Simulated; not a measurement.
Calculated with an electronic-structure code (gas phase, PBE0-D4/def2-TZVP geometries, no zero-point term in ΔE). CBS: MP2 limit from def2 TZ/QZ plus the TZ coupled-cluster correction, frozen cores. DFT in def2-TZVPP. def2 core potentials past Kr. For In outer-core shells are correlated without core-valence functions, which leaves a few kJ/mol of doubt a bond. Scalar relativity is left out up to krypton. One conformer a species, not always the lowest.

Reaction (formal exchange of groups at a C–C bond): `CC[O][Zn][Cl]` + `[NH2][InH][Cl]` → `[CH3][In]([NH2])[Cl]` + `C[O][Zn][Cl]`

`CC[O][Zn][Cl]`:

Cartesian coordinates in Å:
```
C -1.430 -0.683 0.249
C -0.191 0.169 0.399
O 0.672 -0.084 -0.686
Zn 2.243 0.666 -0.964
Cl 4.112 1.466 -1.422
H -1.943 -0.448 -0.685
H -1.164 -1.743 0.235
H -2.120 -0.509 1.079
H -0.479 1.229 0.438
H 0.299 -0.064 1.356
```

`[NH2][InH][Cl]`:

Cartesian coordinates in Å:
```
N -0.411 -1.056 0.240
In 0.573 0.643 -0.113
Cl -0.717 2.004 -1.510
H -0.174 -1.651 1.017
H -1.401 -1.087 0.050
H 2.131 1.147 0.317
```

`[CH3][In]([NH2])[Cl]`:

Cartesian coordinates in Å:
```
C 1.187 -1.096 0.686
In -0.005 0.521 -0.014
N -1.828 0.627 -0.838
Cl 0.767 2.709 0.369
H 2.112 -0.698 1.100
H 0.646 -1.642 1.458
H 1.415 -1.777 -0.134
H -2.097 1.503 -1.260
H -2.199 -0.147 -1.368
```

`C[O][Zn][Cl]`:

Cartesian coordinates in Å:
```
C 0.048 -0.757 0.816
O 0.774 0.117 -0.006
Zn 0.112 1.182 -1.246
Cl -0.516 2.490 -2.741
H 0.753 -1.273 1.476
H -0.678 -0.235 1.453
H -0.493 -1.524 0.247
```

**Question.** Is it downhill or uphill in electronic energy at CCSD(T)/CBS, and by how much? (An estimate is asked.)

**Answer.** Computed: Downhill: ΔE = -0.19 eV.

**Question.** What do these levels give: PBE-D4, PBE-QIDH, PBE, PBE0, r2SCANh, CCSD(T)/def2-TZVPP? (An estimate is asked.)

**Answer.** Computed: PBE-D4 -0.15, PBE-QIDH -0.15, PBE -0.16, PBE0 -0.13, r2SCANh -0.13, CCSD(T)/def2-TZVPP -0.17 eV.

Largest T1 diagnostic among the species: 0.015.

From BLYP to BHLYP (50 % exact exchange), in def2-TZVPP and without D4, ΔE moves by +0.07 eV. Leaving LDA and LC-ωPBE aside and taking each functional with its dispersion term where it has one, the values, not all of them listed here, spread over 0.14 eV, from B2PLYP to B97M-V. LDA lies +0.12 eV from PBE without D4.

Wall times of runs on species here (6 to 10 atoms): LC-wPBE/def2-TZVPP single point (3 runs), 1.6 to 3.5 s each on 4 threads; PBE-D4/def2-TZVPP single point (4 runs), 1.5 to 4.2 s each on 2 to 4 threads; PBE0-D4/def2-TZVPP single point (4 runs), 2.7 to 4.8 s each on 2 to 4 threads; PBE0-D4/def2-TZVP relaxation (4 runs), 25 to 59 s each on 2 to 4 threads; CCSD(T)/def2-TZVPP single point (2 runs), 56 s to 2.1 min each on 2 to 4 threads; PBE0-D4/def2-TZVP vibrational analysis (4 runs), 68 s to 3.3 min each on 2 to 4 threads. They ran on AMD EPYC 7R43 or Arm Neoverse V1 (where recorded). Some hosts were shared, so the times are rough. The program was a development build.
